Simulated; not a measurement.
A set of 12 reactions (silylene extrusion), with CCSD(T)/CBS values in kJ/mol:

| reaction | ΔE |
| --- | --- |
| `CC[SiH2]O[SiH3]` → `CC[Si]O[SiH3]` + H₂ | 212.2 |
| `FC(F)[SiH3]` → `FCF` + `[SiH2]` | 201.3 |
| `O[SiH](S)S` → `O[SiH]` + `SS` | 362.3 |
| `[SiH3]C1O[SiH2]O1` → `C1O[SiH2]O1` + `[SiH2]` | 212.3 |
| `C=C[SiH2][SiH2]O` → `C=C[SiH3]` + `O[SiH]` | 176.3 |
| `[NH2][GeH2][SiH2]O` → `[NH2][GeH2][OH]` + `[SiH2]` | 299.8 |
| `[NH2][AlH][CH]([SiH3])Cl` → `[NH2][AlH][CH2]Cl` + `[SiH2]` | 239.2 |
| `C[SiH](F)[SiH2]Cl` → `C[SiH](F)Cl` + `[SiH2]` | 207.8 |
| `C=C[Si](O)(O)[SiH3]` → `C=C[SiH3]` + `O[Si]O` | 132.4 |
| `C[SiH](S)CS` → `CCS` + `[SiH]S` | 208.3 |
| `O[SiH2]O[SiH2]F` → `O[SiH2]O` + `F[SiH]` | 332.2 |
| `[OH][GeH2][SiH2]S` → `[OH][GeH2][SH]` + `[SiH2]` | 250.8 |

Gas-phase electronic energies from the program, PBE0-D4/def2-TZVP geometries. CBS: MP2 limit from def2 TZ/QZ plus the TZ coupled-cluster correction, frozen cores. This one scheme is used for every species. DFT in def2-TZVPP. B3LYP here is the variant with VWN-RPA as its local correlation; programs differ in this. For Ge outer-core shells are correlated without core-valence functions, which leaves a few kJ/mol of doubt a bond. Scalar relativity is left out up to krypton. Each species was taken in one conformer, which may not be the lowest. Close contacts that the SMILES don't draw, and that count in the energies: Cl···Al 2.70 Å in `[NH2][AlH][CH2]Cl`.

(1) Give the mean, mean absolute and largest difference (level minus CCSD(T)/CBS, kJ/mol) for: PBE-D4, r2SCAN-D4, PBE0-D4, B3LYP-D4, ωB97X-V, ωB97M-V, B2PLYP, r2SCAN, B3LYP, SCS-MP2/def2-TZVPP, HF/def2-QZVPP, SCS-MP2/def2-QZVPP, HF/CBS(def2), CCSD/CBS(def2). (Estimate.)

The largest T1 diagnostic in the set is 0.016, for `[SiH]S` (customary mark 0.02).

CCSD(T)/CBS is a level of theory with its own doubt, and the functionals carry their triple-zeta basis error, so these figures describe this set and don't rank the functionals.

Answers

(1) The calculation gave: 
| level | mean | mean absolute | largest |
| --- | --- | --- | --- |
| PBE-D4 | 1.5 | 10.0 | -20.6 |
| r2SCAN-D4 | 17.9 | 17.9 | 24.5 |
| PBE0-D4 | 11.7 | 11.8 | 20.0 |
| B3LYP-D4 | -5.3 | 5.3 | -14.4 |
| ωB97X-V | 8.9 | 8.9 | 13.3 |
| ωB97M-V | -7.1 | 7.1 | -12.9 |
| B2PLYP | -8.2 | 8.2 | -14.5 |
| r2SCAN | 15.4 | 15.4 | 22.2 |
| B3LYP | -19.6 | 19.6 | -32.2 |
| SCS-MP2/def2-TZVPP | -2.1 | 4.1 | -8.5 |
| HF/def2-QZVPP | -17.6 | 23.2 | -39.5 |
| SCS-MP2/def2-QZVPP | 2.3 | 4.0 | 9.9 |
| HF/CBS(def2) | -17.6 | 23.3 | -39.6 |
| CCSD/CBS(def2) | -3.1 | 4.0 | -6.3 |

Wall times of runs on species here (2 to 15 atoms): PBE-D4/def2-TZVPP single point (29 runs), 0.1 to 3.7 s each on 2 to 4 threads, plus one NVIDIA H100 GPU for 2 of the runs; B3LYP-D4/def2-TZVPP single point (29 runs), 0.1 to 8 s each on 2 to 4 threads, plus one NVIDIA H100 GPU for 2 of the runs; B97M-V/def2-TZVPP single point (21 runs), 0.15 to 13 s each on 2 to 4 threads; CCSD(T)/def2-QZVPP single point (8 runs), 0.15 s to 2.1 min each on 2 to 4 threads; PBE0-D4/def2-TZVP relaxation (29 runs), 0.15 to 65 s each on 2 to 4 threads, plus one NVIDIA H100 GPU for 2 of the runs; PBE0-D4/def2-TZVP vibrational analysis (21 runs), 0.15 s to 2.6 min each on 2 to 4 threads. They ran on various AMD EPYC, Arm Neoverse and Intel Xeon processors (where recorded). Some hosts and some GPUs were shared, and the program was a development build.
